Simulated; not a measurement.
Reaction (redistribution): `[OH][Zn][O][SiH3]` + `N[SiH2][SiH](N)O` → `[SiH3][O][ZnH]` + `N[SiH2][Si](N)(O)O`

Program: an electronic-structure code. Geometries: PBE0-D4/def2-TZVP. ΔE: electronic, gas phase. CCSD(T)/CBS is the MP2 limit (def2-TZVPP, def2-QZVPP) plus CCSD(T) − MP2 in def2-TZVPP, frozen cores. Functionals use def2-TZVPP. B3LYP here is the variant with VWN-RPA as its local correlation; programs differ in this. Scalar relativity is left out up to krypton. Each species was taken in one conformer, which may not be the lowest.

CCSD(T)/CBS gives -0.97 eV.

(1) Another level gave -1.07 eV. Which?
A. PBE/def2-TZVPP
B. B3LYP-D4/def2-TZVPP
C. HF/def2-TZVPP
D. B2PLYP/def2-TZVPP

Largest T1 diagnostic among the species: 0.016.

## Answers

(1) B. B3LYP-D4 -1.07, B2PLYP -1.01, PBE -0.95, HF/def2-TZVPP -1.12 eV.

The D4 term adds −0.05 eV with B3LYP and −0.03 eV with PBE0; it sums over pairs of atoms, weighted by their polarisabilities, and B3LYP, whose exchange is more repulsive, gets the larger term. From PBE to PBE0 (25 % exact exchange), in def2-TZVPP and without D4, ΔE moves by −0.06 eV.

Wall-clock times of runs on species here: PBE0-D4/def2-TZVP vibrational analysis (3 runs), 38 to 72 s each. They ran on 4 threads of AMD EPYC 9R45 or Arm Neoverse V2 (where recorded). Some shared hosts; development build.
